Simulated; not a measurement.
# C2H4AlF: structure from calculated spectroscopic constants

These gas-phase data were calculated for one isomer of C2H4AlF at B3LYP-D3(BJ)/def2-SVP (harmonic, unscaled wavenumbers; equilibrium rotational constants with average atomic masses):

* rotational constants: 25.19, 2.818, 2.535 GHz
* all wavenumbers above 1500 cm⁻¹: 3177, 3125, 3092, 1971, 1640

Candidates:

(1) `[F][Al]1[CH2][CH2]1`, a singlet
(2) `C=[CH][AlH][F]`, a singlet

Which structure fits?

Candidate (2). The band at 1971 cm⁻¹ lies where the Al–H stretch is expected; (1) has no mode between 1700 and 2050 cm⁻¹.

The same quantities for all candidates:

|  | rotational constants (GHz) | wavenumbers above 1500 cm⁻¹ | E above the lowest, B3LYP-D3(BJ)/def2-SVP (kcal/mol) |
| --- | --- | --- | --- |
| (1) | 19.6, 3.609, 3.172 | 3150, 3135, 3076, 3070 | 26.9 |
| (2) | 25.19, 2.818, 2.535 | 3177, 3125, 3092, 1971, 1640 | 0.0 |

Harmonic stretches to hydrogen usually lie a few per cent above observed fundamentals. Each candidate is one conformer. Programs: an electronic-structure code.

Time and hardware: 4 timed runs behind this (inputs of 8 atoms) took 7.8 to 52 s of wall time each, on 2 threads of Intel Xeon Platinum 8259CL (Skylake/Cascade Lake). The hosts were shared, and the program was a development build.
